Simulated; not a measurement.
The fermium ion Fm+, 99 electrons, occupied as [Rn] 5f12 7s1 (the NIST ground configuration).

Method: non-relativistic Kohn-Sham, exchange-only LDA, spin-polarised, spherical densities, point nucleus; open shells are filled with parallel spins first (spin-orbit coupling, left out, can overturn this in heavy ions); relativity is left out, which matters for an element this heavy; computed with a radial shooting solver on a logarithmic mesh with Libxc functionals.

Energy parts (hartree):
| part | energy |
|---|---|
| total | -31265.7533 |
| kinetic | 31265.7533 |
| electron-nucleus | -74215.6666 |
| Hartree | 12162.0314 |
| exchange | -477.8713 |

Orbitals (lengths in bohr, moments of r in powers of bohr):
[
 {"orbital": "1s up", "occ.": "1", "eigenvalue (hartree)": "-4387.414", "<r>": "0.01512", "<r^4>": "2.344e-07", "<r^2>": "0.0003053"},
 {"orbital": "1s down", "occ.": "1", "eigenvalue (hartree)": "-4387.414", "<r>": "0.01512", "<r^4>": "2.344e-07", "<r^2>": "0.0003053"},
 {"orbital": "2s up", "occ.": "1", "eigenvalue (hartree)": "-773.9462", "<r>": "0.06307", "<r^4>": "0.00003617", "<r^2>": "0.004657"},
 {"orbital": "2s down", "occ.": "1", "eigenvalue (hartree)": "-773.9444", "<r>": "0.06307", "<r^4>": "0.00003617", "<r^2>": "0.004657"},
 {"orbital": "2p up", "occ.": "3", "eigenvalue (hartree)": "-751.1125", "<r>": "0.05312", "<r^4>": "0.00002229", "<r^2>": "0.003410"},
 {"orbital": "2p down", "occ.": "3", "eigenvalue (hartree)": "-751.1114", "<r>": "0.05312", "<r^4>": "0.00002229", "<r^2>": "0.003410"},
 {"orbital": "3s up", "occ.": "1", "eigenvalue (hartree)": "-200.3050", "<r>": "0.1560", "<r^4>": "0.001133", "<r^2>": "0.02771"},
 {"orbital": "3s down", "occ.": "1", "eigenvalue (hartree)": "-200.2907", "<r>": "0.1560", "<r^4>": "0.001133", "<r^2>": "0.02771"},
 {"orbital": "3p up", "occ.": "3", "eigenvalue (hartree)": "-188.8846", "<r>": "0.1476", "<r^4>": "0.0009738", "<r^2>": "0.02516"},
 {"orbital": "3p down", "occ.": "3", "eigenvalue (hartree)": "-188.8713", "<r>": "0.1476", "<r^4>": "0.0009738", "<r^2>": "0.02516"},
 {"orbital": "3d up", "occ.": "5", "eigenvalue (hartree)": "-167.4741", "<r>": "0.1274", "<r^4>": "0.0006100", "<r^2>": "0.01888"},
 {"orbital": "3d down", "occ.": "5", "eigenvalue (hartree)": "-167.4637", "<r>": "0.1274", "<r^4>": "0.0006100", "<r^2>": "0.01888"},
 {"orbital": "4s up", "occ.": "1", "eigenvalue (hartree)": "-52.59576", "<r>": "0.3282", "<r^4>": "0.02064", "<r^2>": "0.1210"},
 {"orbital": "4s down", "occ.": "1", "eigenvalue (hartree)": "-52.58730", "<r>": "0.3282", "<r^4>": "0.02063", "<r^2>": "0.1210"},
 {"orbital": "4p up", "occ.": "3", "eigenvalue (hartree)": "-47.16199", "<r>": "0.3262", "<r^4>": "0.02083", "<r^2>": "0.1204"},
 {"orbital": "4p down", "occ.": "3", "eigenvalue (hartree)": "-47.15327", "<r>": "0.3261", "<r^4>": "0.02082", "<r^2>": "0.1203"},
 {"orbital": "4d up", "occ.": "5", "eigenvalue (hartree)": "-36.96624", "<r>": "0.3193", "<r^4>": "0.02066", "<r^2>": "0.1169"},
 {"orbital": "4d down", "occ.": "5", "eigenvalue (hartree)": "-36.95674", "<r>": "0.3193", "<r^4>": "0.02065", "<r^2>": "0.1168"},
 {"orbital": "4f up", "occ.": "7", "eigenvalue (hartree)": "-22.69822", "<r>": "0.3005", "<r^4>": "0.01869", "<r^2>": "0.1045"},
 {"orbital": "4f down", "occ.": "7", "eigenvalue (hartree)": "-22.68556", "<r>": "0.3005", "<r^4>": "0.01867", "<r^2>": "0.1045"},
 {"orbital": "5s up", "occ.": "1", "eigenvalue (hartree)": "-11.51323", "<r>": "0.6623", "<r^4>": "0.3348", "<r^2>": "0.4897"},
 {"orbital": "5s down", "occ.": "1", "eigenvalue (hartree)": "-11.46553", "<r>": "0.6619", "<r^4>": "0.3343", "<r^2>": "0.4893"},
 {"orbital": "5p up", "occ.": "3", "eigenvalue (hartree)": "-9.29472", "<r>": "0.6854", "<r^4>": "0.3948", "<r^2>": "0.5270"},
 {"orbital": "5p down", "occ.": "3", "eigenvalue (hartree)": "-9.24580", "<r>": "0.6851", "<r^4>": "0.3942", "<r^2>": "0.5265"},
 {"orbital": "5d up", "occ.": "5", "eigenvalue (hartree)": "-5.34956", "<r>": "0.7477", "<r^4>": "0.6035", "<r^2>": "0.6344"},
 {"orbital": "5d down", "occ.": "5", "eigenvalue (hartree)": "-5.29859", "<r>": "0.7474", "<r^4>": "0.6035", "<r^2>": "0.6340"},
 {"orbital": "5f up", "occ.": "7", "eigenvalue (hartree)": "-0.70237", "<r>": "1.024", "<r^4>": "3.415", "<r^2>": "1.274"},
 {"orbital": "5f down", "occ.": "5", "eigenvalue (hartree)": "-0.65370", "<r>": "1.029", "<r^4>": "3.503", "<r^2>": "1.289"},
 {"orbital": "6s up", "occ.": "1", "eigenvalue (hartree)": "-1.62740", "<r>": "1.521", "<r^4>": "9.843", "<r^2>": "2.590"},
 {"orbital": "6s down", "occ.": "1", "eigenvalue (hartree)": "-1.59520", "<r>": "1.526", "<r^4>": "9.928", "<r^2>": "2.605"},
 {"orbital": "6p up", "occ.": "3", "eigenvalue (hartree)": "-1.03131", "<r>": "1.730", "<r^4>": "17.71", "<r^2>": "3.386"},
 {"orbital": "6p down", "occ.": "3", "eigenvalue (hartree)": "-1.00303", "<r>": "1.732", "<r^4>": "17.49", "<r^2>": "3.384"},
 {"orbital": "7s up", "occ.": "1", "eigenvalue (hartree)": "-0.28699", "<r>": "4.184", "<r^4>": "560.1", "<r^2>": "19.55"},
 {"orbital": "7s down", "occ.": "0", "eigenvalue (hartree)": "-0.22219", "<r>": "4.171", "<r^4>": "600.9", "<r^2>": "19.69"}
]

The highest occupied level is 7s up at -7.809 eV. Virial ratio -V/T = 2.00000. The electron density at the nucleus is 7.229e+05 e/bohr^3. The density falls to 0.001 e/bohr^3 at r = 4.62 bohr. The spin density at the nucleus is 10.76 e/bohr^3 (1s 0.02, 2s -0.21, 3s -0.26, 4s -0.23, 5s -1.08, 6s 1.43, 7s 11.08).

Run time: the calculation behind this took 6.9 s of wall time on one thread (processor not recorded).
